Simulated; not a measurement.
A set of 12 reactions (group exchange), with CCSD(T)/CBS values in kJ/mol:

```csv
reaction,ΔE
`NB(S)Cl` + `C=O` → `O=CB(S)Cl` + NH₃,112.5
`[SiH3]O[SiH2]O[SiH3]` + `C=O` → `O=C[SiH2]O[SiH3]` + `O[SiH3]`,142.6
`O[Si](O)(S)[TeH]` + `O[SiH2][SiH3]` → `O[SiH]([SiH3])[TeH]` + `O[SiH](O)S`,-13.2
`C[SiH2]/C(Cl)=C\F` + `COB(O)O` → `C[SiH2]OB(O)O` + `C/C(Cl)=C/F`,-162.3
`C[SiH2][Se]C#N` + `C=NCC` → `C=NC[SiH2]C` + `C[Se]C#N`,81.7
`FC(I)[SiH2]Cl` + `CC#N` → `N#C[SiH2]Cl` + `CC(F)I`,-31.6
`C=C[Se]CO` + `[CH3][SnH]([CH3])[CH3]` → `C=C[Se][Sn]([CH3])([CH3])[CH3]` + CH₃OH,-125.2
`B[C]1([AlH2])CC1` + `C=NO` → `BN=C` + `O[C]1([AlH2])CC1`,-164.6
`C[CH2][SbH2]` + `F[SiH2]C=S` → `F[SiH2][SbH2]` + `CCC=S`,-35.1
`C[O][Al]([OH])[Cl]` + SiH₄ → `C[O][Al]([OH])[SiH3]` + HCl,152.0
`C[Si](C)(F)F` + `C[O][Mg][CH3]` → `C[CH2][Mg][O]C` + `C[SiH](F)F`,79.3
`[SiH3][SiH2]I` + `C1[SiH2]S1` → `[SiH3][SiH]1CS1` + `[SiH3]I`,-2.2
```

Program: an electronic-structure code. Geometries: PBE0-D4/def2-TZVP. ΔE: electronic, gas phase. CCSD(T)/CBS is the MP2 limit (def2-TZVPP, def2-QZVPP) plus CCSD(T) − MP2 in def2-TZVPP, frozen cores. This one scheme is used for every species. Double bonds are as drawn, so ΔE can hold a change between cis and trans. Functionals use def2-TZVPP. B3LYP here is the variant with VWN-RPA as its local correlation; programs differ in this. def2 core potentials past Kr. For I, Mg, Sb, Se, Sn, Te outer-core shells are correlated without core-valence functions, which leaves a few kJ/mol of doubt a bond. Scalar relativity is left out up to krypton. Each species was taken in one conformer, which may not be the lowest.

Q: Give the mean, mean absolute and largest difference (level minus CCSD(T)/CBS, kJ/mol) for: PBE-D4, r2SCAN-D4, B3LYP-D4, ωB97X-V, ωB97M-V, B2PLYP, PBE, HF/def2-TZVPP, MP2/def2-TZVPP, SCS-MP2/def2-TZVPP, MP2/def2-QZVPP, SCS-MP2/def2-QZVPP, HF/CBS(def2), CCSD/CBS(def2). (Estimate.)

A: the program gave:
| level | mean | mean absolute | largest |
| --- | --- | --- | --- |
| PBE-D4 | -2.5 | 9.5 | -20.1 |
| r2SCAN-D4 | -0.3 | 4.6 | 12.5 |
| B3LYP-D4 | -0.4 | 4.1 | -11.8 |
| ωB97X-V | 1.0 | 3.6 | 11.4 |
| ωB97M-V | 1.3 | 4.0 | 10.6 |
| B2PLYP | 0.0 | 3.4 | 10.1 |
| PBE | -2.8 | 10.0 | 21.3 |
| HF/def2-TZVPP | 2.4 | 9.2 | 23.5 |
| MP2/def2-TZVPP | 0.9 | 2.9 | 9.2 |
| SCS-MP2/def2-TZVPP | 1.3 | 4.1 | 9.7 |
| MP2/def2-QZVPP | 0.6 | 2.9 | 10.4 |
| SCS-MP2/def2-QZVPP | 1.0 | 3.4 | 11.0 |
| HF/CBS(def2) | 2.3 | 9.6 | 24.3 |
| CCSD/CBS(def2) | 0.3 | 1.7 | 4.0 |

The largest T1 diagnostic in the set is 0.016, for `BN=C` (customary mark 0.02).

CCSD(T)/CBS is a level of theory with its own doubt, and the functionals carry their triple-zeta basis error, so these figures describe this set and don't rank the functionals.

Wall times of runs on species here (2 to 19 atoms): PBE-D4/def2-TZVPP single point (47 runs), 0.25 to 19 s each on 2 to 4 threads, plus one NVIDIA H100 GPU for 3 of the runs; wB97X-V/def2-TZVPP single point (47 runs), 0.6 to 85 s each on 2 to 4 threads, plus one NVIDIA H100 GPU for 3 of the runs; CCSD(T)/def2-QZVPP single point (9 runs), 0.95 to 87 s each on 2 to 4 threads, plus one NVIDIA H100 GPU for 2 of the runs; PBE0-D4/def2-TZVP vibrational analysis (39 runs), 1.5 s to 8.1 min each on 2 to 4 threads. They ran on various AMD EPYC, Arm Neoverse and Intel Xeon processors (where recorded). Some hosts and some GPUs were shared, so the times are rough. The program was a development build.
